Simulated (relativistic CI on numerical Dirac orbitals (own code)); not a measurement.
Calculated levels, Ac⁸⁵⁺

Calculated at this level of theory: Dirac-Coulomb-Breit CI, orbitals from a KLI potential per configuration, model QED (radiative potential, 1s self-energy scaled to tabulated hydrogen-like ionisation energies), unscaled Slater integrals (own radial code, finite nucleus).

Configurations in the expansion (outside the closed core 1s2): 2s2, 2s.2p, 2p2, 2p.3s, 2p.3p, 2s.3s, 2s.3p, 2s.3d, 2s.4s, 2s.4p, 2s.4d, 2s.4f, 3s2, 3s.3p, 3p2. Levels of other configurations are missing.

```tsv
No.	Configuration	Term	J	E (eV)	%	Next component (%)	jj configuration (%)
1	2s2	1S	0	0.0	99	1 2p2 3P	closed (99)
2	2s.2p	3P°	0	246.0	100		2s 2p1/2 (100)
3	2s.2p	3P°	1	285.7	69	31 1P°	2s 2p1/2 (100)
4	2p2	3P	0	675.1	67	32 1S	2p1/2^2 (99)
5	2s.2p	3P°	2	3756.9	100		2s 2p3/2 (100)
6	2s.2p	1P°	1	3873.8	69	31 3P°	2s 2p3/2 (100)
7	2p2	3P	1	4127.8	100		2p1/2 2p3/2 (100)
8	2p2	1D	2	4144.7	66	34 3P	2p1/2 2p3/2 (100)
9	2p2	3P	2	7658.5	66	34 1D	2p3/2^2 (100)
10	2p2	1S	0	7746.5	67	32 3P	2p3/2^2 (100)
11	2s.3s	3S	1	17077.8	100		2s 3s (100)
12	2s.3s	1S	0	17126.0	99		2s 3s (99)
13	2s.3p	3P°	1	17187.2	66	33 1P°	2s 3p1/2 (99)
14	2s.3p	3P°	0	17189.1	100		2s 3p1/2 (100)
15	2p.3s	3P°	0	17375.3	100		2p1/2 3s (100)
16	2p.3s	3P°	1	17378.4	66	33 1P°	2p1/2 3s (99)
17	2p.3p	3D	1	17439.8	74	22 1P	2p1/2 3p1/2 (100)
18	2p.3p	3P	0	17517.0	67	32 1S	2p1/2 3p1/2 (99)
19	2s.3p	3P°	2	18229.6	100		2s 3p3/2 (100)
20	2s.3p	1P°	1	18238.7	67	33 3P°	2s 3p3/2 (100)
21	2s.3d	3D	1	18269.6	100		2s 3d3/2 (100)
22	2s.3d	3D	2	18275.0	65	35 1D	2s 3d3/2 (100)
23	2p.3p	3D	2	18508.3	46	29 1D	2p1/2 3p3/2 (89)
24	2p.3p	3P	1	18513.7	49	30 3S	2p1/2 3p3/2 (100)
25	2s.3d	3D	3	18531.5	100		2s 3d5/2 (100)
26	2s.3d	1D	2	18557.6	57	32 3D	2s 3d5/2 (89)
27	2p.3s	3P°	2	20924.6	100		2p3/2 3s (100)
28	2p.3s	1P°	1	20937.2	67	33 3P°	2p3/2 3s (100)
29	2p.3p	3P	1	21020.1	51	29 3S	2p3/2 3p1/2 (100)
30	2p.3p	3D	2	21020.4	49	33 1D	2p3/2 3p1/2 (100)
```

Energies count from the lowest computed level; ° marks odd parity. Filled j subshells are mostly left out of the jj labels.

The mean weight of the leading LS term, summed over parents, in these 30 levels is 77 %, and that of the leading jj configuration (from the same eigenvectors) 99 %, so jj coupling describes them better and the LS labels are nominal.

At this charge energies of transitions that change n are usually good to better than 1 %, and those within a shell (Δn = 0) to a few per cent.

LS names give the leading component of a level, which can be under half, so a name can repeat, a term be missing and a line seem to break the LS rules.

Cost: the calculation behind this took 0.36 s of wall time on one thread (processor not recorded).
